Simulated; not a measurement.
Basis sets compared for Sn(NCO)H3 (CH₃NOSn). Total charge 0; singlet. Geometry r2SCAN-D4/def2-SVP. The program on 2 threads of AMD EPYC 7R13 on a shared host; times are rough, and most runs start from earlier orbitals.

```xyz
7

Sn    0.728   -0.898    0.129
N    -0.429    0.683   -0.413
C    -1.245    1.556   -0.265
O    -2.035    2.425   -0.176
H     1.612   -0.403    1.503
H     1.713   -1.178   -1.232
H    -0.343   -2.186    0.455
```

In the def2 sets Sn takes a core potential; there is no spin–orbit coupling.

Binding counts from free atoms (Sn triplet, N quartet, C triplet, O triplet, H doublet) in the same basis, without a counterpoise term.

```csv
level,functions,energy (Eh),HOMO (eV),LUMO (eV),binding per atom (eV),wall time
PBE-D4/def2-SVP,83,-383.8604,-6.56,-1.18,3.84,0.81 s
PBE0-D4/def2-SVP,83,-383.8671,-7.99,-0.39,3.68,1.3 s
```

Problem. Estimate the rows for PBE-D4/def2-TZVP, PBE0-D4/def2-TZVP.

Solution. 
```
            level  functions  energy (Eh)  HOMO (eV)  LUMO (eV)  binding per atom (eV)  wall time
 PBE-D4/def2-TZVP        161    -384.0689      -6.76      -1.48                   3.82      1.3 s
PBE0-D4/def2-TZVP        161    -384.0740      -8.13      -0.71                   3.67      2.1 s
```
